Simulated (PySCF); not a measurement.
**Structure elucidation problem**

An unknown has the formula C5H10NPSi. Its calculated NMR data are:

1H NMR (500 MHz, computed): δ 5.84 (m, 1H), 5.68 (m, 1H), 5.16 (m, 1H), 5.10 (m, 1H), 2.53 (m, 1H), 0.87 (m, 2H), 0.41 (m, 3H).

13C{1H} NMR (computed): δ 138.1 (CH), 127.1 (CH2), 124.0 (C), 23.8 (CH), -6.1 (CH3).

[PySCF 2.14.0 with density-fitted response routines: shieldings: GIAO PBE0/pcSseg-1; structure optimised with GFN2-xTB; fast rotation and ring inversion assumed for equivalent nuclei; no relativistic terms; a single conformation; gas phase]

References, each an isolated molecule treated in the same way: 1H (σref 31.72), 13C (σref 186.93) vs TMS.

**Question.** Choose the structure that fits.
A. C[C@@]1(C#N)C[C@H]1[SiH2]P
B. C=C[C@@H](C#N)[Si@@H](C)P
C. C/N=C/C#C[Si@@H](C)P
D. C#C[Si@](N)(P)C1CC1
E. C[C@@]1(C#N)C[C@@H]1[SiH2]P

**Answer.** B. 

- 5 carbon signals for 5 carbons: no two carbons are equivalent.
- Carbon types of the structure: 1 × C, 2 × CH, 1 × CH2, 1 × CH3, leaving 3 H on heteroatoms.
- δC 138.1: alkene CH; as expected for a trigonal carbon in a double bond.
- δC 127.1: terminal =CH2 carbon; as expected for a trigonal carbon in a double bond.
- δC 124.0: nitrile carbon; this is the usual window of a C≡N carbon, which has no attached hydrogen.
- δC -6.1: methyl carbon bonded to Si; an electropositive neighbour leaves it electron-rich and shielded.
- δH 0.41: hydrogen on a methyl carbon bonded to Si; an electropositive neighbour shields it, as in TMS itself.

The others: C[C@@]1(C#N)C[C@@H]1[SiH2]P has carbons computed at 128.5, 25.5, 23.9, 14.2, 8.8, with a different DEPT pattern; C#C[Si@](N)(P)C1CC1 has carbons computed at 101.1, 94.3, 4.0, 3.7, 2.6, with a different DEPT pattern; C[C@@]1(C#N)C[C@H]1[SiH2]P has carbons computed at 129.3, 25.8, 23.4, 12.7, 8.5, with a different DEPT pattern; C/N=C/C#C[Si@@H](C)P would give 5 signals for carbon-bound and other non-exchanging H, not 7.

Splittings by 31P in the carbon and heteronuclear signals aren't shown, as no couplings were computed. Shifts are as computed. Against solution values, carbons near 30 ppm lie about +3 ppm off and those near 130 ppm about +5 ppm. Of 1211 compounds with measured shifts, 218 miss one by over three times the rms of a fit or turn the order of signals round; such compounds aren't used in these exercises. No couplings were computed; multiplicities are counted from neighbouring protons, with m where these are inequivalent, close in shift, in a saturated or five-membered ring or joined by F or P, and br s for small geminal =CH2 splittings.

Cost: 5 timed runs behind this (PBE0/pcSseg-1 NMR shielding; inputs of 18 atoms) needed 35 s to 2.9 min of wall time each (median 2.2 min), on one thread of various Arm Neoverse and Intel Xeon processors. The hosts were shared with other jobs, which can slow a run.
